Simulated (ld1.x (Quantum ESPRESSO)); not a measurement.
## U: TM pseudisation with PBE, fully relativistic reference atom.

uranium, norm-conserving Troullier–Martins (Kleinman–Bylander form), made with ld1.x (Quantum ESPRESSO) 7.5 (PBE, fully relativistic). Core [Rn], reference 5f3 6d1 7s2 7p0. Waves: 7p (bound, empty): rc 4.20 bohr; 6d (bound): rc 3.55 bohr; 5f (bound): rc 1.15 bohr; 7s (bound): rc 3.05 bohr. Local part: the s channel. Core correction: Bessel-smoothed model core inside 0.70 bohr.

Open shells are filled in proportion to 2j + 1 (rel_dist='average').

All-electron outer shells of the reference configuration (PBE, scalar-relativistic, ld1.x):

| shell | level (eV) | outermost node (bohr) | outermost maximum (bohr) |
| --- | --- | --- | --- |
| 6s | -47.86 | 0.78 | 1.35 |
| 6p | -23.24 | 0.89 | 1.61 |
| 7s | -4.23 | 1.75 | 3.50 |
| 5f | -3.34 | 0.44 | 1.05 |
| 6d | -2.33 | 1.07 | 2.41 |
| 7p | -1.15 | 2.22 | 4.97 |

Is a potential produced?

No. ld1.x (Quantum ESPRESSO) 7.5 stopped with "run_pseudo: Errors in PS-KS equation": the pseudo-atom solver did not find the valence states with the expected number of nodes, which is the usual sign of a ghost state.

The run behind this lasted 0.82 s of wall time on one thread (processor not recorded).
